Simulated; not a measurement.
`BC(C)(C)Cl` + `[CH3][GeH]([NH2])[F]` → `B[NH][GeH]([CH3])[F]` + `CC(C)Cl`  (ligand exchange at a B–C bond)

Gas-phase electronic energies from the program, PBE0-D4/def2-TZVP geometries. CBS: MP2 limit from def2 TZ/QZ plus the TZ coupled-cluster correction, frozen cores. DFT in def2-TZVPP. B3LYP here is the variant with VWN-RPA as its local correlation; programs differ in this. For Ge outer-core shells are correlated without core-valence functions, which leaves a few kJ/mol of doubt a bond. Scalar relativity is left out up to krypton. One conformer a species, not always the lowest. Close contacts that the SMILES don't draw, and that count in the energies: Cl···B 2.09 Å in `BC(C)(C)Cl`.

```tsv
level	ΔE (kcal/mol)	difference from CCSD(T)/CBS
PBE-D4	-26.4	3.3
r2SCAN-D4	-27.6	2.1
PBE0-D4	-27.9	1.8
B3LYP-D4	-30.3	-0.6
ωB97X-V	-30.0	-0.3
ωB97M-V	-29.1	0.6
B2PLYP	-30.8	-1.1
PBE	-27.1	2.6
r2SCAN	-27.7	2.0
PBE0	-28.4	1.3
B3LYP	-31.3	-1.6
HF/def2-TZVPP	-36.2	-6.5
MP2/def2-TZVPP	-29.3	0.4
SCS-MP2/def2-TZVPP	-31.0	-1.3
CCSD/def2-TZVPP	-31.3	-1.6
CCSD(T)/def2-TZVPP	-30.1	-0.4
HF/def2-QZVPP	-36.3	-6.6
MP2/def2-QZVPP	-29.1	0.6
SCS-MP2/def2-QZVPP	-30.9	-1.2
HF/CBS(def2)	-36.3	-6.6
MP2/CBS(def2)	-28.9	0.8
CCSD/CBS(def2)	-30.9	-1.2
CCSD(T)/CBS	-29.7	0
```

Largest T1 diagnostic among the species: 0.012.

From PBE to PBE0 (25 % exact exchange), in def2-TZVPP and without D4, ΔE moves by −1.4 kcal/mol. In def2-TZVPP, CCSD(T) changes the Hartree–Fock value by +6.1 kcal/mol (the triples alone add +1.3 kcal/mol) and MP2 changes it by +6.9 kcal/mol. The D4 term adds +1.0 kcal/mol with B3LYP and +0.5 kcal/mol with PBE0; it sums over pairs of atoms, weighted by their polarisabilities, and B3LYP, whose exchange is more repulsive, gets the larger term.

CCSD(T)/CBS has its own doubt, a few kJ/mol and more with outer-core shells, so smaller differences from it don't rank the levels.

Wall times of runs on species here (10 to 13 atoms): PBE-D4/def2-TZVPP single point (4 runs), 2.2 to 3.8 s each; r2SCAN-D4/def2-TZVPP single point (4 runs), 4.5 to 7 s each; B97M-V/def2-TZVPP single point (3 runs), 7.5 to 14 s each; wB97M-V/def2-TZVPP single point (4 runs), 11 to 16 s each; MP2/def2-QZVPP single point (4 runs), 24 to 40 s each; CCSD(T)/def2-TZVPP single point (4 runs), 2.6 to 6.8 min each. They ran on 2 to 4 threads of Arm Neoverse V1 or virtual AMD Turin. The hosts were shared, so the times are rough. The program was a development build.
